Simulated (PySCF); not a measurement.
Which level of theory gave which numbers?

Species: 3-chloropyridine, C5H4ClN.
InChI=1S/C5H4ClN/c6-5-2-1-3-7-4-5/h1-4H

The closed-shell ground state was solved 4 times with PySCF (density fitting, gas phase), always in the pcSseg-2 basis (315 functions), with these functionals: B97-2, KT3, PBE0 and wB97X-D. Isolated species at its PBE0-D3(BJ)/def2-TZVP geometry, gas phase.

```
row  total energy (Eh)  HOMO (eV)  LUMO (eV)  dipole (D)
  P          -707.5507      -7.55      -1.22        2.06
  Q          -715.0902      -6.43      -2.07        1.96
  R          -707.9381      -7.31      -1.26        2.05
  S          -707.9002      -9.30       0.55        2.10
```

Problem. Which functional belongs to which row?

Solution. P = PBE0, Q = KT3, R = B97-2, S = wB97X-D. By rising HOMO–LUMO gap: KT3 (GGA) 4.36 eV; B97-2 (global hybrid, 21 % exact exchange) 6.05 eV; PBE0 (global hybrid, 25 % exact exchange) 6.33 eV; wB97X-D (range-separated hybrid) 9.85 eV. Total energies of different functionals aren't bounds to one another; each is stationary for its own functional.

The pairwise dispersion term of wB97X-D wasn't added to the energies; at a given geometry it leaves orbitals and properties as they are.

Wall times with 11 atoms in the input: B97-2/pcSseg-2 NMR shielding, 38 s; PBE0/pcSseg-2 NMR shielding, 46 s; wB97X-D/pcSseg-2 NMR shielding, 51 s; KT3/pcSseg-2 NMR shielding, 53 s. They ran on one thread of Arm Neoverse V2. The times give a sense of scale, and aren't a controlled comparison. The hosts were shared with other jobs, which can slow a run.
